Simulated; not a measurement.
Effect of the nuclear size on neutral radon, [Rn]. All-electron calculation, Dirac Kohn-Sham, relativistic LDA (MacDonald-Vosko exchange, VWN5 correlation), spin-unpolarised, spherical densities, finite nucleus; Fermi nuclear charge, rms radius 5.6915 fm. Program: a radial shooting solver on a logarithmic mesh with Libxc functionals. The rms radius is varied about that value; shifts are against it.

| rms radius (fm) | total energy shift (eV) | density at nucleus (e/bohr^3) | 1s1/2 shift (meV) | 2s1/2 shift (meV) | 5p1/2 shift (meV) | 6s1/2 shift (meV) | 6p1/2 shift (meV) | 6p3/2 shift (meV) | 7s1/2 (empty) shift (meV) |
|---|---|---|---|---|---|---|---|---|---|
| 4.8605 | -54.1 | 3.991e+06 | -21200 | -3350 | -0.206 | -6.98 | 0.167 | 0.470 | -0.545 |
| 5.2191 | -31.3 | 3.856e+06 | -12300 | -1940 | -0.121 | -4.04 | 0.097 | 0.272 | -0.315 |
| 5.6915 | 0 | 3.698e+06 | 0.000 | 0.000 | 0.000 | 0.000 | 0.000 | 0.000 | 0.000 |
| 5.8964 | 14.0 | 3.635e+06 | 5490 | 868 | 0.056 | 1.81 | -0.043 | -0.122 | 0.141 |
| 6.2663 | 40.0 | 3.529e+06 | 15700 | 2470 | 0.162 | 5.15 | -0.123 | -0.347 | 0.402 |

Slopes of the eigenvalues against <r^2> in GHz/fm^2, as finite differences over the two radii next to the reference (eigenvalue slopes, not the field-shift constants of lines): 1s1/2 570000, 2s1/2 90100, 5p1/2 5.68, 6s1/2 188, 6p1/2 -4.49, 6p3/2 -12.7, 7s1/2 (empty) 14.7.

Run times: 5 timed runs behind this needed 0.24 s of wall time each, on one thread of Arm Neoverse N1. The hosts were shared with other jobs.
